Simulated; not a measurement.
Program: an electronic-structure code.

Input file:

```yaml
crystal:
  periodic: [false, false, false]
  atoms:
    - { symbol: Ti, position_ang: [0.278406, 0.015464, 0.207343] }
    - { symbol: "N", position_ang: [0.363051, -0.009692, 2.04451] }
    - { symbol: H, position_ang: [-0.449687, -0.061191, 2.654784] }
    - { symbol: H, position_ang: [1.225493, 0.039079, 2.58219] }
    - { symbol: F, position_ang: [1.9172, 0.012194, -0.360131] }
    - { symbol: F, position_ang: [-0.570719, 1.444694, -0.324363] }
    - { symbol: F, position_ang: [-0.621689, -1.371663, -0.35056] }
    - { symbol: H, position_ang: [-2.733494, -0.406054, 1.095259] }
    - { symbol: H, position_ang: [-2.773561, 0.347869, 1.192868] }
basis:
  gaussian: { orbitals: def2-SVP }
hamiltonian:
  xc: pbe0
  dispersion: d4
neb:
  order_check: false
  images: 5
  f_tol: 0.2
  max_iterations: 8
  final_atoms:
    - { symbol: Ti, position_ang: [-0.33185742, 0.13137488, -0.05990684] }
    - { symbol: "N", position_ang: [-0.37532367, -0.1828, 2.20325654] }
    - { symbol: H, position_ang: [-0.42808763, -1.18305798, 2.39779412] }
    - { symbol: H, position_ang: [0.49417053, 0.17247263, 2.60208903] }
    - { symbol: F, position_ang: [1.17093546, 0.95630124, 0.30558645] }
    - { symbol: F, position_ang: [-0.61897765, 0.55541373, -1.72422093] }
    - { symbol: F, position_ang: [-0.3827243, -1.62051931, -0.08179879] }
    - { symbol: H, position_ang: [-1.74329404, 0.90930084, 0.41575495] }
    - { symbol: H, position_ang: [-1.14984128, 0.27221396, 2.68334548] }
  initial_path:
    images:
      - { positions_ang: [[0.278406, 0.015464, 0.207343], [0.363051, -0.009692, 2.04451], [-0.449687, -0.061191, 2.654784], [1.225493, 0.039079, 2.58219], [1.9172, 0.012194, -0.360131], [-0.570719, 1.444694, -0.324363], [-0.621689, -1.371663, -0.35056], [-2.733494, -0.406054, 1.095259], [-2.773561, 0.347869, 1.192868]] }
      - { positions_ang: [[0.18170054, 0.00673542, 0.136777], [0.24776586, -0.0044511, 2.16481114], [-0.58518922, -0.12487776, 2.75243483], [1.11809489, 0.116613, 2.69578949], [1.84695349, -0.00296445, -0.45150959], [-0.66883906, 1.45892053, -0.42090591], [-0.71330615, -1.41410396, -0.43132449], [-2.4562766, -0.26409793, 0.94642803], [-2.33590377, 0.23892625, 1.3493995]] }
      - { positions_ang: [[0.08499508, -0.00199316, 0.066211], [0.13248073, 0.00078981, 2.28511228], [-0.72069144, -0.18856452, 2.85008566], [1.01069678, 0.194147, 2.80938898], [1.77670698, -0.0181229, -0.54288817], [-0.76695911, 1.47314706, -0.51744882], [-0.8049233, -1.45654493, -0.51208898], [-2.1790592, -0.12214185, 0.79759705], [-1.89824653, 0.12998349, 1.505931]] }
      - { positions_ang: [[-0.01171038, -0.01072175, -0.004355], [0.01719559, 0.00603071, 2.40541341], [-0.85619365, -0.25225128, 2.94773649], [0.90329867, 0.27168101, 2.92298848], [1.70646048, -0.03328135, -0.63426676], [-0.86507917, 1.48737359, -0.61399172], [-0.89654045, -1.49898589, -0.59285348], [-1.9018418, 0.01981422, 0.64876608], [-1.4605893, 0.02104074, 1.6624625]] }
      - { positions_ang: [[-0.11842606, 0.0366438, -0.02287228], [-0.11364416, -0.05691286, 2.33802779], [-0.71349165, -0.56252018, 2.76442237], [0.76692263, 0.23861155, 2.81602199], [1.52795214, 0.29657952, -0.32098236], [-0.78304533, 1.1767203, -0.98406813], [-0.7252684, -1.53949703, -0.42250191], [-1.84899254, 0.31630976, 0.5710957], [-1.35700662, 0.10476514, 2.00275683]] }
      - { positions_ang: [[-0.22514174, 0.08400934, -0.04138956], [-0.24448392, -0.11985643, 2.27064216], [-0.57078964, -0.87278908, 2.58110824], [0.63054658, 0.20554209, 2.70905551], [1.3494438, 0.62644038, -0.00769795], [-0.70101149, 0.86606701, -1.35414453], [-0.55399635, -1.58000817, -0.25215035], [-1.79614329, 0.6128053, 0.49342533], [-1.25342395, 0.18848955, 2.34305116]] }
      - { positions_ang: [[-0.33185742, 0.13137488, -0.05990684], [-0.37532367, -0.1828, 2.20325654], [-0.42808763, -1.18305798, 2.39779412], [0.49417053, 0.17247263, 2.60208903], [1.17093546, 0.95630124, 0.30558645], [-0.61897765, 0.55541373, -1.72422093], [-0.3827243, -1.62051931, -0.08179879], [-1.74329404, 0.90930084, 0.41575495], [-1.14984128, 0.27221396, 2.68334548]] }
  n_images: 5
```

Command:

```bash
$ dft run input.yaml --threads 2 --pin off --max-ram 3072MiB --backend cpu --events-out ev --progress --plain --runs-dir out
```

**Question.** What does the program answer?

**Answer.** The input was rejected before any iteration.

```
Error: YAML parse error: error: line 42 column 3: unknown field `n_images`, expected one of images, spring, climbing, order_check, relax_end_points, f_tol, exx_force_gate, max_iterations, max_displacement, density_extrapolation, optimiser, initial_path, freeze_fraction, magnetization_jump, magnetization_bend, levels_near_fermi, parallel_images, constraints, final_atoms
  --> <input>:42:3
   |
40 |       - { positions_ang: [[-0.22514174, 0.08400934, -0.04138956], […
41 |       - { positions_ang: [[-0.33185742, 0.13137488, -0.05990684], […
42 |   n_images: 5
   |   ^ unknown field `n_images`, expected one of images, spring, climbing, order_check, relax_end_points, f_tol, exx_force_gate, max_iterations, max_displacement, density_extrapolation, optimiser, initial_path, freeze_fraction, magnetization_jump, magnetization_bend, levels_near_fermi, parallel_images, constraints, final_atoms
```

Timing: the PBE0-D4/def2-SVP path search behind this (9 atoms in its input) lasted 0.02 s of wall time on 2 threads of Intel Xeon 6975P-C (Granite Rapids). The host was shared with other jobs. The program was a development build.
